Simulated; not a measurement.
Reactions of C$_{2}$H$_{9}$NOSi$_{2}$ (`C=C[SiH2]N[SiH2]O`).

Computed with an electronic-structure code on PBE0-D4/def2-TZVP structures; ΔE is electronic, products minus reactants. CCSD(T)/CBS adds triple-zeta CCSD(T) − MP2 to the extrapolated MP2 energy (def2 sets, frozen cores). This one scheme is used for every species. DFT in def2-TZVPP. Elements past krypton have def2 core potentials. For Ge, Sn outer-core shells are correlated without core-valence functions, which leaves a few kJ/mol of doubt a bond. Scalar relativity is left out up to krypton. One conformer a species, not always the lowest.

```json
{"reaction": "`C=C[SiH2]N[SiH2]O` + `N[SiH2][S][GeH3]` → `N[SiH2]N[SiH2]O` + `C=C[SiH2][S][GeH3]`", "B2PLYP (eV)": "-0.11", "ωB97M-V (eV)": "-0.11", "PBE0-D4 (eV)": "-0.11"}
{"reaction": "`C=C[SiH2]N[SiH2]O` + `C[NH][GeH3]` → `C[N]([GeH3])[SiH2]O` + `C=C[SiH2]N`", "B2PLYP (eV)": "-0.02", "ωB97M-V (eV)": "-0.01", "PBE0-D4 (eV)": "0.00"}
{"reaction": "`C=C[SiH2]N[SiH2]O` + `N[SiH2][SnH3]` → `C=C[SiH2][SnH3]` + `N[SiH2]N[SiH2]O`", "B2PLYP (eV)": "-0.25", "ωB97M-V (eV)": "-0.21", "PBE0-D4 (eV)": "-0.22"}
{"reaction": "`C=C[SiH2]N[SiH2]O` + `CO[SiH](O)O` → `CO[SiH](O)O[SiH2]O` + `C=C[SiH2]N`", "B2PLYP (eV)": "-0.62", "ωB97M-V (eV)": "-0.58", "PBE0-D4 (eV)": "-0.55"}
{"reaction": "`C=C[SiH2]N[SiH2]O` + `[CH3][Al]([AlH2])[SiH3]` → `O[SiH2]N[SiH2][AlH2]` + `C=[CH][Al]([CH3])[SiH3]`", "B2PLYP (eV)": "0.01", "ωB97M-V (eV)": "0.01", "PBE0-D4 (eV)": "0.07"}
{"reaction": "`C=C[SiH2]N[SiH2]O` + `[SiH3][SiH2]S` → `O[SiH2]S[SiH2][SiH3]` + `C=C[SiH2]N`", "B2PLYP (eV)": "0.03", "ωB97M-V (eV)": "0.02", "PBE0-D4 (eV)": "-0.06"}
{"reaction": "`C=C[SiH2]N[SiH2]O` + `NC=O` → `O=CN[SiH2]O` + `C=C[SiH2]N`", "B2PLYP (eV)": "0.01", "ωB97M-V (eV)": "0.02", "PBE0-D4 (eV)": "0.05"}
{"reaction": "`C=C[SiH2]N[SiH2]O` + `NBO` → `OBN[SiH2]O` + `C=C[SiH2]N`", "B2PLYP (eV)": "0.20", "ωB97M-V (eV)": "0.23", "PBE0-D4 (eV)": "0.23"}
{"reaction": "`C=C[SiH2]N[SiH2]O` + `BO[SiH2]F` → `BO[SiH](F)C=C` + `O[SiH2]N[SiH3]`", "B2PLYP (eV)": "-0.10", "ωB97M-V (eV)": "-0.08", "PBE0-D4 (eV)": "-0.08"}
{"reaction": "`C=C[SiH2]N[SiH2]O` + `S[Si](Cl)(Cl)Cl` → `C=CS[Si](Cl)(Cl)Cl` + `O[SiH2]N[SiH3]`", "B2PLYP (eV)": "0.47", "ωB97M-V (eV)": "0.52", "PBE0-D4 (eV)": "0.45"}
```

(1) Give the CCSD(T)/CBS values in the same order. (An estimate is asked.)

Largest T1 diagnostic: 0.016, for `NC=O`.

Results:

(1) The calculation gave: -0.12, -0.01, -0.24, -0.58, 0.05, 0.02, 0.01, 0.22, -0.07, 0.50 eV.

Wall-clock times of runs on species here (6 to 15 atoms): PBE0-D4/def2-TZVPP single point (25 runs), 0.3 to 11 s each on 2 to 4 threads, plus one NVIDIA H100 GPU for 5 of the runs; wB97M-V/def2-TZVPP single point (25 runs), 0.9 to 29 s each on 2 to 4 threads, plus one NVIDIA H100 GPU for 5 of the runs; PBE0-D4/def2-TZVP relaxation (25 runs), 1.9 s to 3.9 min each on 2 to 4 threads, plus one NVIDIA H100 GPU for 5 of the runs; PBE0-D4/def2-TZVP vibrational analysis (12 runs), 7 s to 6.4 min each on 2 to 4 threads, plus one NVIDIA H100 GPU for one of the runs. They ran on various AMD EPYC, Arm Neoverse and Intel Xeon processors (where recorded). Some hosts and some GPUs were shared with other jobs. The program was a development build.
